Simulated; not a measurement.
Reactions of BrH₅O₂Si₂ (`O[SiH](Br)O[SiH3]`).

Isolated molecules relaxed with PBE0-D4/def2-TZVP; ΔE leaves out vibrations. CCSD(T)/CBS adds triple-zeta CCSD(T) − MP2 to the extrapolated MP2 energy (def2 sets, frozen cores). This one scheme is used for every species. Functionals use def2-TZVPP. def2 core potentials past Kr. For Br, I, Se, Sn outer-core shells are correlated without core-valence functions, which leaves a few kJ/mol of doubt a bond. Scalar relativity is left out up to krypton. Each species was taken in one conformer, which may not be the lowest.

| reaction | B2PLYP (kcal/mol) | PBE0-D4 (kcal/mol) |
| --- | --- | --- |
| `O[SiH](Br)O[SiH3]` + `C=N[Si](O)(F)Cl` → `C=N[SiH](O)Br` + `O[Si](F)(Cl)O[SiH3]` | 0.5 | 0.7 |
| `O[SiH](Br)O[SiH3]` + `NB[SeH]` → `NB[Se][SiH3]` + `O[SiH](O)Br` | 11.9 | 8.1 |
| `O[SiH](Br)O[SiH3]` + `C[NH][SnH2][O]C` → `CO[SiH](Br)O[SiH3]` + `C[NH][SnH2][OH]` | -1.4 | -1.0 |
| `O[SiH](Br)O[SiH3]` + `CSCS` → `CSCS[SiH3]` + `O[SiH](O)Br` | 12.4 | 8.0 |
| `O[SiH](Br)O[SiH3]` + `[AlH2][O][SiH2]S` → `O[SiH](Br)[O][AlH2]` + `[SiH3]O[SiH2]S` | -0.6 | -0.5 |
| `O[SiH](Br)O[SiH3]` + `[F][Sn]([F])([F])[I]` → `O[Si](F)(Br)O[SiH3]` + `[F][SnH]([F])[I]` | -25.4 | -25.8 |
| `O[SiH](Br)O[SiH3]` + `C[NH][AlH][OH]` → `C[NH][AlH][O][SiH3]` + `O[SiH](O)Br` | -2.6 | -2.6 |
| `O[SiH](Br)O[SiH3]` + `N=C(O)[SiH3]` → `N=C([SiH3])O[SiH3]` + `O[SiH](O)Br` | 5.3 | 5.0 |
| `O[SiH](Br)O[SiH3]` + `CCBCN` → `NC[SiH](O)Br` + `CCBO[SiH3]` | -1.5 | -2.0 |
| `O[SiH](Br)O[SiH3]` + NH₃ → `N[SiH](O)Br` + `O[SiH3]` | 15.2 | 14.5 |

(1) Give the CCSD(T)/CBS values in the same order. (Best estimate.)

Largest T1 diagnostic: 0.014, for `N=C(O)[SiH3]`.

Answers

(1) The calculation gave: 0.6, 10.7, -0.9, 10.9, -0.4, -25.4, -1.9, 5.3, -0.6, 15.8 kcal/mol.

Wall-clock times of runs on species here (4 to 15 atoms): PBE0-D4/def2-TZVPP single point (28 runs), 0.46 to 7 s each on 2 to 4 threads, plus one NVIDIA H100 GPU for 4 of the runs; PBE0-D4/def2-TZVP vibrational analysis (16 runs), 7.5 s to 4 min each on 2 to 4 threads. They ran on various AMD EPYC, Arm Neoverse and Intel Xeon processors (where recorded). Some hosts and some GPUs were shared with other jobs. The program was a development build.
